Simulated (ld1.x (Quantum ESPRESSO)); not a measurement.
## Configuration tests for zirconium (RRKJ)

ld1.x (Quantum ESPRESSO) 7.5 input, shortened:

```
&input
   title='Zr', zed=40., rel=1, dft='PBE', iswitch=3,
   config='[Kr] 4d2 5s2 5p0'
 /
 &inputp
   pseudotype=2, tm=.false., lloc=-1, rcloc=1.90,
   nlcc=.true., new_core_ps=.true., rcore=0.85
 /
3
4S  1  0   2.00   0.00  1.75  1.75  0.0
4P  2  1   6.00   0.00  2.00  2.00  0.0
4D  3  2   2.00   0.00  2.20  2.20  0.0
 &test
   configts(1)='4s2 4p6 4d2 5s2 5p0'
 /
```

Occupied shells without a wave of their own: 5s. They enter only through the test configuration that unscreens the potential, and ld1.x also counts them in the model core charge.

Energies are relative to the spin-unpolarised reference configuration 4s2 4p6 4d2 5s2 5p0; without spin polarisation the order of configurations can differ from experiment.

ld1.x takes every shell without a wave as core, so the model core holds the 5s electrons as well and exchange and correlation see them twice. This cancels in the reference configuration, but the file is broken for other ones, and its errors say nothing about a proper core correction.

```tsv
valence configuration	charge	ΔE all-electron (eV)	error AE − PS (meV)
4s2 4p6 4d2 5s1 5p0	+1	7.137	-33
4s2 4p6 4d2 5s0 5p0	+2	20.077	-333
4s2 4p6 4d1 5s0 5p0	+3	42.704	-508
4s2 4p5 4d2 5s2 5p0	+1	37.994	-102
4s2 4p6 4d1 5s2 5p0	+1	7.664	-36
4s2 4p6 4d0 5s0 5p0	+4	76.922	-585
4s2 4p6 4d2 5s0 5p1	+1	10.853	+42
```

The run behind this needed 3.6 s of wall time on one thread (processor not recorded).
